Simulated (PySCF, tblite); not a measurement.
Compound: C3H6FNSi.
Atom-mapped SMILES: `[H]/[N:4]=[CH:3]\[C:2](=[CH2:1])[SiH2:5][F:6]` (hydrogens: H7, H8 on C1; H9 on C3; H10 on N4; H11, H12 on Si5)

Geometry (GFN2-xTB, Å), atoms numbered from 1 in this order:
```
atom  x, y, z in Å
C1     0.157    1.535   -0.860
C2    -0.083    0.367   -0.260
C3    -1.468   -0.114   -0.188
N4    -1.920   -1.118    0.419
Si5    1.310   -0.682    0.477
F6     1.045   -0.831    2.062
H7     1.149    1.947   -0.942
H8    -0.640    2.131   -1.282
H9    -2.202    0.480   -0.731
H10   -1.230   -1.662    0.936
H11    2.592   -0.006    0.374
H12    1.291   -2.048   -0.030
```

Computed with PBE0/def2-SVPD in PySCF (dipole) on a GFN2-xTB geometry, gas phase.

Take the most abundant isotopes and a rigid rotor. The values belong to one conformer with, in the numbering `[H]/[N:4]=[CH:3]\[C:2](=[CH2:1])[SiH2:5][F:6]`, C1–C2–C3–N4 -174°, C1–C2–Si5–F6 119°.

What are A, B and C (MHz)?

Ia = 138.41, Ib = 210.55, Ic = 312.11 u·Å²; 505379 MHz·u·Å²/I gives A = 3651, B = 2400, C = 1619 MHz.

What kind of rotor is it?

An asymmetric top: κ = (2 × 2400 − 3651 − 1619)/(3651 − 1619) = -0.23.

Is it planar, by Δ = Ic − Ia − Ib?

Not planar: Δ = Ic − Ia − Ib = -36.85 u·Å². For a rigid frame Δ = −2 Σ m c², so Σ m c² = 18.42 u·Å² lies off the ab plane: 3.65 from hydrogen and 14.77 from heavier atoms. The atom farthest from that plane is 1.73 Å away.

Which lines would a microwave search look for?

The dipole components are |μa| = 0.04 D, |μb| = 3.34 D, |μc| = 0.79 D. Intensities carry the squares of the components, which stand as 0.00 : 1.00 : 0.06 (a : b : c). Some lines, for components of 0.1 D or more:

```csv
type,branch,"J(Ka,Kc)",MHz,lower level (cm⁻¹)
c,Q,"2(1,2) ← 2(0,2)",738,0.393
b,Q,"1(1,0) ← 1(0,1)",2032,0.134
c,Q,"3(2,2) ← 3(1,2)",2790,0.930
b,Q,"2(1,1) ← 2(0,2)",3081,0.393
b,Q,"4(2,2) ← 4(1,3)",4673,1.494
b,R,"1(1,1) ← 0(0,0)",5271,0.000
c,Q,"4(3,2) ← 4(2,2)",6046,1.650
b,Q,"2(2,1) ← 2(1,2)",6096,0.418
b,R,"2(0,2) ← 1(1,1)",6520,0.176
c,Q,"3(3,1) ← 3(2,1)",7173,1.063
b,Q,"3(2,2) ← 3(1,3)",7415,0.776
b,Q,"4(1,3) ← 4(0,4)",7537,1.243
b,Q,"3(3,1) ← 3(2,2)",8355,1.024
b,R,"2(1,2) ← 1(0,1)",8509,0.134
b,Q,"4(2,3) ← 4(1,4)",9162,1.247
c,R,"2(1,1) ← 1(0,1)",10852,0.134
b,Q,"4(4,1) ← 4(3,2)",11159,1.852
b,R,"2(2,0) ← 1(1,1)",13622,0.176
b,R,"4(0,4) ← 3(1,3)",13992,0.776
c,R,"3(1,2) ← 2(0,2)",16103,0.393
c,R,"3(2,2) ← 2(1,2)",18155,0.418
c,R,"3(3,0) ← 2(2,0)",20207,0.630
c,R,"4(1,3) ← 3(0,3)",21862,0.765
c,R,"4(2,3) ← 3(1,3)",23278,0.776
b,R,"4(2,2) ← 3(1,3)",26201,0.776
```

Its GFN2-xTB frequencies are all real (lowest 48 cm⁻¹). No vibrational averaging or centrifugal distortion is included, and the geometry carries the error of its method. Quadrupole hyperfine structure (14N) is left out.

Wall time with 12 atoms in the input: TDDFT PBE0/def2-SVPD in PySCF, 36 s, on one thread of Arm Neoverse N1. The hosts were shared with other jobs, which can slow a run.
